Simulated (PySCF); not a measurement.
CH3O3S, SMILES CS(=O)(=O)[O-], charge -1. Atoms are numbered in the order given.

```xyz
8

O     -1.2482     0.7206    -0.5427
S      0.0000     0.0000    -0.1704
O      0.0000    -1.4413    -0.5427
O      1.2482     0.7206    -0.5427
C      0.0000     0.0000     1.6361
H     -0.9027    -0.5212     1.9785
H      0.0000     1.0424     1.9785
H      0.9027    -0.5212     1.9785
```
Charge -1, spin multiplicity 1.

Coordinates come from a PBE0-D3(BJ)/def2-SVPD optimisation.

These are PBE0/def2-SVPD run with PySCF values and carry that method's errors.

Mulliken values depend strongly on the basis, most of all with diffuse functions as here. ESP charges are fitted to the potential on shells at 1.4 to 2.0 van der Waals radii. Atomic charges (e):

```tsv
atom	meta-Löwdin	ESP fit	Mulliken	IAO
O1	-0.93	-0.71	-0.82	[?]
S2	1.96	1.29	1.22	[?]
O3	-0.93	-0.71	-0.82	[?]
O4	-0.93	-0.71	-0.82	[?]
C5	-0.50	-0.69	0.10	[?]
H6	0.11	0.18	0.05	[?]
H7	0.11	0.17	0.05	[?]
H8	0.11	0.18	0.05	[?]
```

Question: Complete the blanks. (An estimate is asked for; the answer gives what the named calculation found.)

Answer: 
- O1, IAO: -0.99
- S2, IAO: 2.17
- O3, IAO: -0.99
- O4, IAO: -0.99
- C5, IAO: -0.64
- H6, IAO: 0.14
- H7, IAO: 0.14
- H8, IAO: 0.14
